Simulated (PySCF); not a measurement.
# Finite-field polarisability of Te⁺ (tellurium, charge +1)

[Kr] 4d10 5s2 5p3, high-spin 4S determinant. All numbers are calculated (PySCF 2.14, the spin-free X2C one-electron Hamiltonian (Gaussian nucleus), in aug-cc-pVQZ-DK3). Frozen: [Kr] 4d10. Energy changes in a uniform field (μhartree):

| axis | F (au) | HF | MP2 | CCSD | CCSD(T) |
| --- | --- | --- | --- | --- | --- |
| x | 0.003 | -100.610 | -100.156 | -100.350 | -100.458 |
| x | 0.006 | -402.553 | -400.741 | -401.518 | -401.950 |

Q: Derive α along x at CCSD(T) from the two fields.

A: With ΔE = −αF²/2 − γF⁴/24, α = −(16 ΔE(F) − ΔE(2F))/(6F²) = 22.32 bohr³.

Q: And the mean polarisability at each level?

A: HF 22.36, MP2 22.25, CCSD 22.30, CCSD(T) 22.32 bohr³.
